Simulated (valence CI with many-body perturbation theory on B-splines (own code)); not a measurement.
Questions on Md⁶⁰⁺

Level of theory: configuration interaction combined with many-body perturbation theory (CI+MBPT): five valence electrons over a frozen Dirac-Fock core [Kr], a basis of 7 s, 7 p, 8 d, 6 f, 4 g, 1 h functions for each j, with the one-electron correlation potential Σ1 (screened to all orders), the two-electron term Σ2, the three-electron term Σ3, Breit, model QED; selected single and double excitations, second order for the rest, scaled by the run's own slope (own B-spline code, finite nucleus).

No measured spectrum was set against this ion. As an estimate, large intervals hold to a few tenths of a per cent, small ones and those within an open d or f shell to about a per cent. Among the levels kept, up to 340 cm⁻¹ of a level comes from second order outside the variational space, and about a tenth of that is noise between levels of different J, which matters for small intervals. The list stops below the first excitations out of the core. Only levels of the ground parity were solved; by the run's estimate the other parity begins above the list, which can be wrong where configurations are misplaced.

Levels are named by their leading jj configuration (3d3/2^4 stands for four electrons in 3d with j = 3/2), which in mixed levels can hold well under half, so a name can repeat and another be missing.

Rates and lifetimes use the calculated energies. Strong lines usually hold to 10 to 20 %, long lifetimes can be off by a factor of two.

Problem. What is the ground level?

Solution. (4d3/2^4 4d5/2) J=5/2, composition 28 % 4d5 2D + 22 % 4d5 4P + 20 % 4d5 2F, g = 1.224.

Problem. What is the ionisation energy?

Solution. 3928.3 eV; NIST lists 3926 ± 10 eV (theoretical).

Problem. How well does LS coupling describe the low levels?

Solution. Among the lowest 20 levels the leading LS term, summed over configurations, holds 50 % on average. For single configurations the figures are 49 % in LS and 99 % in jj coupling. Terms mix most in the J = 5/2 level at 0 cm⁻¹, where the leading one holds 28 %.

Timing: the calculation behind this took 89 s of wall time on one thread of Arm Neoverse V2. The host was shared with other jobs, which can slow a run.
